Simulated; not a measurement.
CH4B2ClF, SMILES `CB(F)BCl`. The species carries charge 0 and has multiplicity 1.

| atom | x (Å) | y (Å) | z (Å) |
| --- | --- | --- | --- |
| C1 | 0.8033 | -0.1673 | -1.0170 |
| B2 | -0.5468 | 0.0548 | -0.2666 |
| F3 | -1.6829 | -0.0647 | -0.9598 |
| B4 | -0.6636 | 0.3957 | 1.3937 |
| Cl5 | -0.6121 | -0.9329 | 2.5286 |
| H6 | 1.5929 | 0.5103 | -0.6817 |
| H7 | 1.1561 | -1.1790 | -0.7746 |
| H8 | 0.7018 | -0.1016 | -2.1027 |
| H9 | -0.7485 | 1.4846 | 1.8802 |

Q: List the harmonic frequencies (cm⁻¹, unscaled) at PBE0-D4/def2-TZVP. (An estimate is asked.)

A: Computed: 50, 61, 127, 209, 355, 462, 625, 758, 843, 848, 859, 1031, 1173, 1302, 1329, 1438, 1454, 2624, 3029, 3099, 3137.

Q: Is this a minimum?

A: Yes, all 21 modes are real.

Q: Give the ideal-gas thermochemistry at 298.15 K and 1 bar (rigid rotor, harmonic oscillator; point group C1, symmetry number 1).

A: Zero-point energy 148.4 kJ/mol; H(298) − E = 168.8 kJ/mol; entropy 352.0 J/(mol·K), of which translation 165.3, rotation 113.2, vibration 73.5; G(298) − E = 63.9 kJ/mol. Modes under 100 cm⁻¹ are hindered rotations or soft bends, so the harmonic entropy is rough.

Wall times of runs on this molecule (9 atoms): PBE0-D4/def2-TZVP vibrational analysis, 3.1 min; PBE0-D4/def2-TZVP relaxation, 5.4 min. They ran on 2 threads of Arm Neoverse V1. The hosts were shared, and the program was a development build.
